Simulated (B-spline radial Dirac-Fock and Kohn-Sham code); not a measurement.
# Auger decay of the L2 hole in Cm⁵⁺

System: the Cm⁵⁺ ion, configuration [Rn] 5f5, inside a Watson sphere of charge -5 and radius 2.7 Å (a model of the Madelung potential; inside it an electron's potential energy is raised by 26.7 eV).

Calculated with a B-spline atomic structure program, using a relativistic independent-particle model: LDA orbitals of the hole state, radiative multipoles to third order, Auger rates from the Coulomb interaction with a continuum orbital, Dirac-Fock energies. Kinetic energies are configuration averages from the vacuum level; the two-hole energies are estimated from single-hole states.

```tsv
transition	kinetic energy (eV)	width (meV)	share (%)
L2-L3M4	257.4	1360	24.0
L2-L3M5	485.1	301	5.3
L2-L3N2	3061.3	259	4.6
L2-L3N4	3652.3	273	4.8
L2-M1M2	11220.2	151	2.7
L2-M2M3	12713.2	354	6.2
L2-M2M4	13333.1	156	2.8
L2-M2M5	13537.9	222	3.9
L2-M3M4	14430.6	181	3.2
L2-M4M5	15254.1	510	9.0
```

Coster-Kronig rates are the weakest part of this model and often come out 1.5 to 2.5 times too large. The listed channels hold 66 % of the non-radiative rate. Summed by principal shells, of 5.67 eV in all: LMM 34.0 %, LLM 29.3 %, LMN 15.2 %, LLN 12.4 %, LMO 3.3 %, LLO 2.6 %.
